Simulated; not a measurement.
Ideal-gas functions of CH₅B₂F (`CBBF`) at 400 K and 1 bar, from a frequency run at PBE0-D4/def2-TZVP.

Molar mass 57.67 g/mol, point group C1 (symmetry number 1), electronic degeneracy 1, moments of inertia 22.3, 140.543, 147.979 u Å². Harmonic wavenumbers (cm⁻¹, unscaled): 103, 126, 223, 272, 577, 658, 756, 898, 926, 1033, 1096, 1159, 1299, 1347, 1421, 1470, 2523, 2556, 2991, 3089, 3139.

Use S(trans) = R[1.5 ln M + 2.5 ln T − 1.1517]; rotational temperatures θ = 24.2544 K / I; S(rot) = R[ln(√π/σ · √(T³/θAθBθC)) + 1.5]; for each mode x = 1.438777 ν̃/T, S = R[x/(eˣ − 1) − ln(1 − e⁻ˣ)] and H = RT x/(eˣ − 1); 1 cm⁻¹ = 0.0119627 kJ/mol; R = 8.31446 J/(mol·K).

Question: By hand: the entropy, in J/(mol·K).

Answer: Translation 165.5. Rotation: θ = 1.0876, 0.1726, 0.1639 K, giving 106.4. Vibration, mode by mode: 16.62, 14.97, 10.37, 8.82, 3.59, 2.86, 2.16, 1.44, 1.33, 0.98, 0.81, 0.67, 0.44, 0.39, 0.31, 0.27, 0.01, 0.01, 0.00, 0.00, 0.00, in all 66.0. Electronic 0.0. Sum 337.9 J/(mol·K).

Question: By hand: H − E and G − E in kJ/mol, counted from the electronic energy.

Answer: Zero-point energy ½ × 27662 × 0.0119627 = 165.5; thermal vibration 14.1; translation, rotation and pV give 4 RT = 13.3. H − E = 192.9 kJ/mol, and G − E = 192.9 − 400 × 337.9/1000 = 57.7 kJ/mol.

Vibration gives 20 % of the entropy, 31.6 J/(mol·K) of it from the modes under 150 cm⁻¹: soft modes count most, and the harmonic formula is weakest for them. The sum counts one conformer and one mirror image; others add a mixing term.

Wall times of runs on this molecule (9 atoms): PBE0-D4/def2-TZVP relaxation, 19 s; PBE0-D4/def2-TZVP vibrational analysis, 72 s. They ran on 2 threads of Arm Neoverse V2. The hosts were shared, and the program was a development build.
